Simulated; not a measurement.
Reactions of C₂H₇NZn (`C[N](C)[ZnH]`).

Gas-phase electronic energies from the program, PBE0-D4/def2-TZVP geometries. CCSD(T)/CBS is the MP2 limit (def2-TZVPP, def2-QZVPP) plus CCSD(T) − MP2 in def2-TZVPP, frozen cores. This one scheme is used for every species. DFT in def2-TZVPP. def2 core potentials past Kr. For Ge, Te outer-core shells are correlated without core-valence functions, which leaves a few kJ/mol of doubt a bond. Scalar relativity is left out up to krypton. One conformer a species, not always the lowest.

```
                                                        reaction  ωB97X-V (kJ/mol)  MP2/CBS(def2) (kJ/mol)  B2PLYP (kJ/mol)
  `C[N](C)[ZnH]` + `N[SiH](S)Cl` → `CN[SiH](S)Cl` + `C[NH][ZnH]`                 7                       9                9
               `C[N](C)[ZnH]` + H–F → `[F][ZnH]` + dimethylamine               -84                     -69              -81
          `C[N](C)[ZnH]` + `OC(O)F` → `CC(O)(O)F` + `C[NH][ZnH]`               -60                     -61              -57
          `C[N](C)[ZnH]` + `NC[TeH]` → `CNC[TeH]` + `C[NH][ZnH]`                -5                      -5               -4
          `C[N](C)[ZnH]` + CH₃NH₂ → `C[NH][ZnH]` + dimethylamine                -4                      -2               -3
 `C[N](C)[ZnH]` + `C[SiH2]O` → `C[SiH2][O][ZnH]` + dimethylamine               -68                     -64              -68
             `C[N](C)[ZnH]` + `BS` → `B[S][ZnH]` + dimethylamine               -82                     -83              -79
`C[N](C)[ZnH]` + `[OH][GeH3]` → `[ZnH][O][GeH3]` + dimethylamine               -55                     -53              -56
         `C[N](C)[ZnH]` + `BNC` → `B[N](C)[ZnH]` + dimethylamine                -7                      -7               -6
      `C[N](C)[ZnH]` + `CC(O)(O)F` → `COC(C)(O)F` + `C[NH][ZnH]`                20                      27               23
```

Problem. Give the CCSD(T)/CBS values in the same order. (Estimate.)

Solution. Computed: 8, -76, -61, -5, -3, -68, -84, -55, -9, 23 kJ/mol.

Largest T1 diagnostic: 0.018, for `[F][ZnH]`.

Wall-clock times of runs on species here (2 to 13 atoms): PBE0-D4/def2-TZVPP single point (21 runs), 0.15 to 4.6 s each on 2 to 4 threads, plus one NVIDIA H100 GPU for one of the runs; PBE0-D4/def2-TZVP vibrational analysis (17 runs), 1.2 s to 2.3 min each on 2 to 4 threads, plus one NVIDIA H100 GPU for one of the runs. They ran on various AMD EPYC, Arm Neoverse and Intel Xeon processors (where recorded). Some hosts and some GPUs were shared, so the times are rough. The program was a development build.
